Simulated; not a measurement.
A geometry optimisation was started from the structure below. CH6F2Si2 (intended: SMILES F[SiH](F)C[SiH3]), torsions set: F1-Si2-C4-Si5 = -120 deg, Si2-C4-Si5-H9 = -60 deg.

```xyz
11

F      2.2121    -0.1880    -1.7061
Si     1.4785     0.3378    -0.2814
F      0.8871     1.9028    -0.4951
C      0.0754    -0.8115     0.1678
Si    -1.5329     0.1370     0.2228
H      2.4697     0.3371     0.8045
H      0.2717    -1.2606     1.1629
H      0.0017    -1.6167    -0.5916
H     -1.4353     1.2021     1.2314
H     -1.7977     0.7344    -1.0946
H     -2.6304    -0.7745     0.5795
```
Charge 0, spin multiplicity 1.

**Question.** Where does a relaxation with PBE/def2-TZVP, restricted as run take it?

**Answer.** After 7 energy evaluations the energy has fallen by 25.25 kJ/mol and the intended bonds are there. The end point (C1): first-order saddle, 45i cm⁻¹. The set torsions now read -120, -59°. The lowest imaginary mode moves mainly H8, H7, H10, H9, H6.
Followed downhill from there, the structure relaxes by a further 3.21 kJ/mol and now the bonds are those of the previous point (now against before: another conformation, F–Si–C–Si torsions 58/175° against 3/120°). The end point (C1): minimum. The set torsions now read -175, -52°.

Final geometry:
```xyz
11

F      2.7221    -0.4994    -0.9382
Si     1.4949     0.3372    -0.3166
F      1.1809     1.5324    -1.3485
C      0.0035    -0.7447    -0.1392
Si    -1.5734     0.1272     0.4399
H      1.9664     0.9451     0.9547
H      0.2498    -1.5405     0.5843
H     -0.1967    -1.2376    -1.1051
H     -1.2998     0.9017     1.6904
H     -2.0625     1.0663    -0.6130
H     -2.6379    -0.8820     0.7292
```

Bonds are judged by distance (1.2 times the sum of covalent radii, 1.32 for bridging hydrogen, 1.5 where pieces are held stiffly; atoms across a flat four-ring of two O, N, S or halogen bridges, and doubly bridged s-block atoms, are not joined).
